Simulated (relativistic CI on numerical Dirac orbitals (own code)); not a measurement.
Radial Dirac CI calculation of Md3+.

Command:

```sh
python run_levels.py task.json out
```

Input:

```
atom Md  Z=101  charge=3  electrons=98
nucleus A=258  rms_radius_fm=5.3029
hamiltonian dirac-coulomb  breit=on  qed=on  c_scale=1
orbitals kli  potential=per-configuration
slater_scale 1.2
correlation none
mixing on
grid step=0.0125 r_max=80.9
scf mixing=0.4 start=green max_iterations=150 tolerance=2e-08 node_fill=0.05
configurations
  [Rn] 5f12
  [Rn] 5f11 7s
  [Rn] 5f11 7p
end
```

Output:

```
SCF 1: [Rn] 5f12
 iter      energy (Ha)   residual   last orbital (Ha)
    1    -35717.540758   3.67e+00     -4.28711
    2    -35791.071426   1.30e+00     -2.58979
    3    -35796.544110   4.48e-01     -2.19016
    4    -35797.319184   1.77e-01     -2.21691
    5    -35797.456859   3.48e-02     -2.13888
    6    -35797.456701   1.09e-02     -2.12063
    7    -35797.460498   2.07e-03     -2.12652
    8    -35797.460073   1.00e-04     -2.12675
    9    -35797.460116   1.88e-04     -2.12681
   10    -35797.460075   3.52e-06     -2.12673
   11    -35797.460073   1.11e-06     -2.12674
   12    -35797.460073   6.90e-08     -2.12674
   13    -35797.460073   2.77e-09     -2.12674
SCF 2: [Rn] 5f11 7s
 iter      energy (Ha)   residual   last orbital (Ha)
    1    -35722.002320   3.57e+00     -1.83443
    2    -35790.531929   1.31e+00     -1.27969
    3    -35796.225626   4.33e-01     -1.12540
    4    -35796.898024   2.38e-01     -1.11657
    5    -35797.049340   7.17e-02     -1.09454
    6    -35797.047447   1.99e-02     -1.08225
    7    -35797.053266   3.51e-04     -1.08461
    8    -35797.053920   2.18e-03     -1.08483
    9    -35797.053433   2.76e-05     -1.08450
   10    -35797.053438   6.24e-06     -1.08449
   11    -35797.053439   2.51e-07     -1.08450
   12    -35797.053439   3.91e-07     -1.08450
   13    -35797.053439   1.81e-09     -1.08450
SCF 3: [Rn] 5f11 7p
 iter      energy (Ha)   residual   last orbital (Ha)
    1    -35722.032008   3.55e+00     -1.21765
    2    -35790.234238   1.31e+00     -0.89653
    3    -35795.973868   4.33e-01     -0.80810
    4    -35796.637689   2.27e-01     -0.80012
    5    -35796.780252   6.57e-02     -0.78858
    6    -35796.779071   1.98e-02     -0.78156
    7    -35796.784640   3.74e-04     -0.78266
    8    -35796.785021   1.86e-03     -0.78267
    9    -35796.784653   1.76e-05     -0.78253
   10    -35796.784646   1.67e-05     -0.78252
   11    -35796.784649   5.68e-07     -0.78252
   12    -35796.784649   6.44e-07     -0.78252
   13    -35796.784649   2.79e-09     -0.78252
orbital energies (Ha): 5p3/2 -11.2392  5d3/2 -6.9309  5d5/2 -6.3788  6s -3.6431  6p1/2 -2.7418  6p3/2 -2.1267  5f5/2 -1.6458  5f7/2 -1.5640
configuration averages (Ha): Dirac-Coulomb, Breit, QED
  5f12                        -35797.460073   53.221039   38.250757
  5f11 7s                     -35797.053439   53.226469   38.253430
  5f11 7p                     -35796.784649   53.226398   38.252275
levels: no., configuration, term, J, E (cm-1), weight
   1 5f12                   3H   6                0.0  0.98
   2 5f12                   3F   4             5408.2  0.60
   3 5f12                   3H   5            15249.2  1.00
   4 5f12                   3F   2            18906.3  0.52
   5 5f12                   3H   4            20451.8  0.42
   6 5f12                   3F   3            22063.9  1.00
   7 5f12                   3H   4            35077.0  0.53
   8 5f12                   3P   2            36567.0  0.50
   9 5f12                   3P   0            42523.6  0.86
  10 5f12                   1I   6            43147.0  0.98
  11 5f12                   3P   1            46958.2  1.00
  12 5f12                   1D   2            53061.4  0.47
  13 5f11 7s                5I*  8            64442.1  0.93
  14 5f11 7s                3I*  7            66920.5  0.65
lowest total energy -35706.102289 Ha
end: converged
```

Against the reference input this run has: Slater scale 1.2, nuclear radius 5.3029 fm. The reference run ends at -35700.140739 Ha with Breit and QED terms. With a changed speed of light or nuclear radius the levels are not those of the real ion, and the QED model is not rescaled.

With so few configurations and no correlation, terms lie too far apart (by 10 to 50 % or more near neutrality), their order can be wrong, and levels of other configurations are missing. Levels that differ in their count of f electrons can be misplaced by tens of thousands of cm⁻¹.
